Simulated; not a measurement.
The numbers below are computed, except where a source is named.
The manganese ion Mn4+, 21 electrons, occupied as [Ar] 3d3. Code: a radial shooting solver on a logarithmic mesh with Libxc functionals. Model: non-relativistic Kohn-Sham, LDA (Slater exchange, VWN5 correlation), spin-unpolarised, spherical densities, point nucleus.

Normalised radial functions P(r) = r R(r), r in bohr:

r,1s
0.007423,1.5093
0.01056,1.9848
0.01501,2.5260
0.02151,3.0804
0.03059,3.4983
0.04384,3.6163
0.06234,3.2672
0.08864,2.4491
0.1271,1.3896
0.1807,0.5494
0.259,0.1241
0.3682,0.0138
0.5236,0.0005
0.7504,0.0000
1.067,0.0000
1.517,0.0000
2.175,0.0000
3.092,0.0000

1s: eigenvalue -6418.5 eV, 0 radial nodes, <r> = 0.0617 bohr, 90 % of the charge inside 0.110 bohr.

The run behind this took 0.07 s of wall time on one thread (processor not recorded).
